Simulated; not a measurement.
Energy difference R1 + R2 → P1, each structure at its B3LYP-D3(BJ)/def2-TZVP stationary point, reached from a drawn start; harmonic modes at that level show minima.
R1: H atom, charge 0, multiplicity 2.
R2, CF4 (SMILES FC(F)(F)F) (charge 0, multiplicity 1):
```xyz
5

C      0.00000     0.00000     0.00000
F      0.76557     0.76557     0.76557
F      0.76557    -0.76557    -0.76557
F     -0.76557     0.76557    -0.76557
F     -0.76557    -0.76557     0.76557
```
P1, CHF4 (SMILES FC(F)(F)F.[H]) (charge 0, multiplicity 2):
```xyz
6

C     -0.4285    -0.4285    -0.4285
F      0.3370     0.3373     0.3373
F      0.3373    -1.1939    -1.1939
F     -1.1940     0.3371    -1.1941
F     -1.1940    -1.1941     0.3371
H      2.1425     2.1423     2.1423
```

P less R. No zero-point or thermal terms; singlets are restricted closed shells; open shells are unrestricted. One arrangement of each flexible species, with no search for the lowest. No counterpoise correction.

Cores are frozen in the correlated methods.

Run with Gaussian orbitals. No computed number here is a measurement.

```csv
level,reaction energy (kcal/mol)
SVWN5/def2-TZVPPD,-0.38
BLYP/def2-TZVPPD,0.05
B97M-V/def2-TZVPPD,-0.03
PBE0/def2-TZVPPD,-0.04
CAM-B3LYP/def2-TZVPPD,-0.06
B2PLYP/def2-TZVPPD,-0.01
MP2/aug-cc-pVDZ,-0.09
MP2/aug-cc-pVQZ,(withheld)
SCS-MP2/aug-cc-pVDZ,(withheld)
```

### Question
Complete the blanks.

### Answer

- MP2/aug-cc-pVQZ, reaction energy (kcal/mol): -0.07
- SCS-MP2/aug-cc-pVDZ, reaction energy (kcal/mol): -0.07
